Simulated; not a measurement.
Coupled-cluster diagnostics for the cluster Ca3Te2.

Geometry of the singlet (PBE-D4/def2-SVP):

```tsv
atom	x (Å)	y (Å)	z (Å)
Ca1	1.1129	-1.2222	0.8067
Ca2	-2.4895	-0.4206	1.0466
Ca3	-0.0534	1.5808	-0.9625
Te4	2.4111	1.3257	0.4890
Te5	-0.9811	-1.2638	-1.3798
```

In the def2 sets Te takes a core potential; there is no spin–orbit coupling. Correlated methods freeze 23 core orbitals; core or outer-core shells of Ca, Te are correlated, in sets that lack core-valence functions. Another isomer (singlet) lies 0.37 eV lower at PBE0-D4/def2-TZVP; other spin states weren't run for this one.

Task: Estimate the CCSD(T) correlation energy, the shares of MP2 and (T), T1 and the reference's ⟨S²⟩ for: charge 0, singlet, own geometry in def2-SVP; and the rough time on 2 threads of AMD EPYC 7R13 on a shared host and a share (18 GiB) of an NVIDIA H100 80GB HBM3.

Result: 
| state | basis | correlation (eV) | MP2 share (%) | (T) share (%) | T1 | ⟨S²⟩ (pure) | wall time | remarks |
| --- | --- | --- | --- | --- | --- | --- | --- | --- |
| charge 0, singlet, own geometry | def2-SVP | -18.330 | 91.5 | 3.0 | 0.014 | 0.00 (0.00) | 10 s | restricted SCF unstable |
Customary marks for T1 are 0.02 (closed shells), 0.045 (open shells) and about 0.05 (3d metals). T1 stays under 0.02 throughout.
